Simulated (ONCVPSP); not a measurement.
## PBE ONCV dataset for astatine, scalar-relativistic all-electron reference.

At (Z = 85), optimised norm-conserving Vanderbilt (ONCV), made with ONCVPSP 4.0.1 (PBE, scalar-relativistic). Core [Xe] 4f14 5d10, reference 6s2 6p4 (charge +1). Waves: 6s: rc 1.55 bohr, ncon 4, nbas 9, qcut 3.5 1/bohr, 1 projector; 6p: rc 1.60 bohr, ncon 3, nbas 7, qcut 4.3 1/bohr, 1 projector. Local part: polynomial inside 1.50 bohr (lpopt 5, dvloc0 2 Ha). Core correction: none.

All-electron outer shells of the reference configuration (PBE, scalar-relativistic, ld1.x):

| shell | level (eV) | outermost node (bohr) | outermost maximum (bohr) |
| --- | --- | --- | --- |
| 5p | -125.83 | 0.46 | 0.82 |
| 5d | -48.58 | 0.49 | 0.97 |
| 6s | -27.87 | 0.93 | 1.70 |
| 6p | -14.47 | 1.07 | 2.13 |

Results:

```json
{
  "Ghost test": "ghosts flagged at negative energy: s at -77.0 eV; GHOST(+) flagged for p at 1.20 eV; a true bound ghost makes a file unfit for plane-wave use",
  "Largest excitation error": "+25 meV (all-electron minus pseudo) for 6s1 6p5, out of 4 test configurations"
}
```

Generation and tests took about 2.6 s on one core of a shared server CPU.
